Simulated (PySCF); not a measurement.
Be(H)(SiH3) (BeH₄Si), SMILES [BeH][SiH3]. Atoms are numbered in the order given.

```xyz
6

Be     0.0000     0.0000    -1.7037
H      0.0000     0.0000    -3.0346
Si     0.0000     0.0000     0.4804
H      1.1943     0.6895     1.0413
H      0.0000    -1.3791     1.0413
H     -1.1943     0.6895     1.0413
```
Charge 0, spin multiplicity 1.

The structure is a stationary point at B3LYP-D3(BJ)/def2-TZVP.

Computed with PBE/def2-TZVPD run with PySCF.

ESP charges are fitted to the potential on shells at 1.4 to 2.0 van der Waals radii. Atomic charges (e):

```tsv
atom	IAO	meta-Löwdin	ESP fit
Be1	1.14	[?]	0.47
H2	-0.58	[?]	-0.27
Si3	-0.31	[?]	-0.14
H4	-0.08	[?]	-0.02
H5	-0.08	[?]	-0.02
H6	-0.08	[?]	-0.02
```

Task: Some entries are withheld; supply them. (An estimate is asked for; the answer gives what the named calculation found.)

Result: 
- Be1, meta-Löwdin: 0.97
- H2, meta-Löwdin: -0.49
- Si3, meta-Löwdin: -0.32
- H4, meta-Löwdin: -0.05
- H5, meta-Löwdin: -0.05
- H6, meta-Löwdin: -0.05
